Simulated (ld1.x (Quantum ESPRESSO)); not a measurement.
## Varying the TM semilocal potential for Ra (Z = 88)

Base potential:

```json
{"Element": "radium (Ra)", "Generator": "ld1.x (Quantum ESPRESSO) 7.5", "Type": "norm-conserving Troullier–Martins (semilocal form)", "Functional": "PBEsol", "Relativity": "scalar-relativistic", "Frozen core": "[Rn]", "Valence charge": "2", "Reference configuration": "6d0 7s1.5 7p0 (charge +0.5)", "Partial waves": "7s (bound): rc 3.35 bohr; 7p (bound, empty): rc 3.75 bohr; 5f channel at 0.05 Ry: rc 4.45 bohr; 6d (bound, empty): rc 4.20 bohr", "Local potential": "the d channel", "Core correction": "none"}
```

All-electron outer shells of the reference configuration (PBEsol, scalar-relativistic, ld1.x):

```
shell  level (eV)  outermost node (bohr)  outermost maximum (bohr)
   6p      -19.30                   0.98                      1.84
   7s       -5.45                   1.99                      3.95
   6d       -3.63                   1.22                      2.92
   7p       -2.74                   2.53                      5.33
```

Cutoffs, loose and tight: the cutoffs (Ry, on a coarse ladder) from which the occupation-weighted sum of valence levels, in a spherical-Bessel basis at the reference potential, stays within 10 and 1 mRy of its value at 400 Ry. They do not see the model core or the augmentation charge, which bear on the density cutoff. Test errors are all-electron minus pseudo excitation energies from the reference, over the configurations 6d0 7s2 7p0; 6d0 7s1 7p0; 6d0 7s1 7p1; 6d0.5 7s1.5 7p0; 6d0 7s0 7p1; 6d1 7s0 7p0; 6d1 7s1 7p0. A dash means not determined; rows that change the core or the reference have their own tests.

In the semilocal form every listed channel keeps its own potential, so the choice of the local channel does not act on these tests. It acts once the file is put into the separable form.

A semilocal file is local in each channel, so a ghost entry of none says nothing of the separable form that plane-wave codes build from it.

```tsv
change	outcome	cutoff, loose	cutoff, tight	bound ghosts	largest test error (meV)
base	generated	6 Ry	12 Ry	none	+260
all radii scaled by about 1.28 (s 4.30, p 4.80, d 5.38, f 5.70 bohr)	generated	6 Ry	6 Ry	none	+96
wave 7p (bound): rc 3.75 bohr becomes 7p (bound): rc 5.56 bohr	generated	6 Ry	12 Ry	none	+104
wave 5f channel at 0.05 Ry: rc 4.45 bohr becomes 5f channel at 0.05 Ry: rc 6.52 bohr	generated	6 Ry	12 Ry	none	+260
type RRKJ, which also changes the form from semilocal to separable; local potential the p channel; rho0 0.01	failed: compute_chi: n is too large	–	–	–	–
```

Cost: 5 timed runs behind this (1 unconverged or failed) lasted 0.14 to 5.4 s of wall time each (median 3.2 s), on one thread (processor not recorded).
